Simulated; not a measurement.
Species: Db I. Configuration: [Rn] 5f14 6d3 7s2. All-electron calculation, scalar-relativistic Kohn-Sham, LDA (Slater exchange, VWN5 correlation), spin-polarised, spherical densities, finite nucleus; open shells are filled with parallel spins first (spin-orbit coupling, left out, can overturn this in heavy ions); Fermi nuclear charge, rms radius 5.96 fm (estimated from 0.836 A^(1/3) + 0.57 fm); hard spherical wall at 5 bohr. Program: a radial shooting solver on a logarithmic mesh with Libxc functionals.

Unscreened Slater integrals over Kohn-Sham orbitals (eV). They are taken over the spin-up orbitals. Empty in this configuration: 7p.

integral,value
"F0(6d,6d)",10.921
"F2(6d,6d)",5.8173
"F4(6d,6d)",3.8533
"F0(6d,7s)",9.7431
"G2(6d,7s)",4.1445
"F0(6d,5f)",13.702
"F2(6d,5f)",3.7635
"F4(6d,5f)",1.8307
"G1(6d,5f)",1.6147
"G3(6d,5f)",1.2828
"G5(6d,5f)",0.98612
"F0(6d,6p)",12.860
"F2(6d,6p)",5.8738
"G1(6d,6p)",6.2752
"G3(6d,6p)",3.8945
"F0(6d,7p)",8.9071
"F2(6d,7p)",4.1626
"G1(6d,7p)",2.7542
"G3(6d,7p)",2.2063
"F0(7s,7s)",9.0758
"F0(7s,5f)",11.275
"G3(7s,5f)",0.56062
"F0(7s,6p)",10.762
"G1(7s,6p)",1.3367
"F0(7s,7p)",8.4607
"G1(7s,7p)",5.1529
"F0(5f,5f)",27.336
"F2(5f,5f)",13.651
"F4(5f,5f)",8.9743
"F6(5f,5f)",6.6170
"F0(5f,6p)",20.008
"F2(5f,6p)",8.2660
"G2(5f,6p)",4.7244
"G4(5f,6p)",3.5790
"F0(5f,7p)",10.164
"F2(5f,7p)",1.9523
"G2(5f,7p)",0.56153
"G4(5f,7p)",0.50057
"F0(6p,6p)",17.186
"F2(6p,6p)",9.3608
"F0(6p,7p)",9.6806
"F2(6p,7p)",2.9230
"G0(6p,7p)",0.60116
"G2(6p,7p)",0.84541
"F0(7p,7p)",8.0530
"F2(7p,7p)",4.7469

Derived for the open shells (J is the average intra-shell exchange parameter used in DFT+U). 6d: Racah B = F2/49 - 5 F4/441 = 0.07503 eV, C = 35 F4/441 = 0.3058 eV, C/B = 4.08, F4/F2 = 0.662, J = (F2 + F4)/14 = 0.6908 eV.

Cost: the calculation behind this needed 0.4 s (wall time) on one thread (processor not recorded).
